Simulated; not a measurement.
Reaction: SiHCl3 (trichlorosilane, SMILES Cl[SiH](Cl)Cl) → SiHCl2 (SMILES Cl[SiH]Cl, doublet) + Cl (doublet) (the Cl-Si bond breaks)
Each species at its own B3LYP-D3(BJ)/def2-TZVP minimum.

Property: bond dissociation energy (enthalpy at 298 K, B3LYP-D3(BJ) rigid-rotor harmonic-oscillator terms), in kcal/mol. Open shells are spin-unrestricted; no spin-orbit coupling. CBS(X,Y): correlation extrapolated as X^-3, Hartree-Fock from the larger set (Q,5: extrapolated as (X+1)exp(-9√X)). A bracket is a step between two methods taken in the basis named. The functionals are non-relativistic, so their misses hold any scalar relativity. Double hybrids freeze cores in their MP2 part. 'core' is core correlation in cc-pwCVTZ (1s frozen past Ne), 'X2C' scalar relativity in cc-pVTZ-DK, both at CCSD(T).

CCSD(T)/CBS(cc-pV(Q+d)Z,cc-pV(5+d)Z) + [CCSDT(Q) - CCSD(T)]/cc-pV(D+d)Z + core + X2C gives 112.8 kcal/mol.

**Question.** What does PBE/def2-TZVPD give here, and how do the other levels compare?

**Answer.** PBE gives 106.6 kcal/mol, 6.2 kcal/mol below it. Differences of the others: r2SCAN/def2-TZVPD -5.0; B3LYP/def2-TZVPD -10.1; PBE0/def2-TZVPD -5.7; B2PLYP/def2-TZVPD -6.3; CCSD(T)/CBS(cc-pV(Q+d)Z,cc-pV(5+d)Z) + core + X2C 0.0 kcal/mol. Nearer than PBE: r2SCAN/def2-TZVPD, PBE0/def2-TZVPD, CCSD(T)/CBS(cc-pV(Q+d)Z,cc-pV(5+d)Z) + core + X2C.
